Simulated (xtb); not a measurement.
xtb was given this input:
```
$ xtb mol.xyz --gfn 1 --uhf 1 --etemp 5000 --json

# file mol.xyz
11

O     -0.04888471    -0.67223206     0.06807397
C     -0.05570954     0.72754744    -0.05659302
C      1.22552848    -1.23619647    -0.08169678
C     -1.41454210     1.25589409     0.10965413
H      0.63394195     1.17647237     0.69219054
H      0.36058092     1.02033849    -1.04593889
H      1.10629343    -2.31142651     0.03364220
H      1.64551219    -1.02047035    -1.07312140
H      1.92143774    -0.86287170     0.68131421
H     -2.22288454     0.58182199     0.29733567
H     -1.58546504     2.31052188     0.04179988
```

### Question
Estimate the dipole moment that GFN1-xTB (xtb) returns for this input.

### Answer
2.46 D

### Question
What Mulliken partial charges in atom order does GFN1-xTB give?

### Answer
O1 -0.45, C2 0.22, C3 0.17, C4 -0.14, H5 0.02, H6 0.02, H7 0.04, H8 0.01, H9 0.01, H10 0.05, H11 0.03
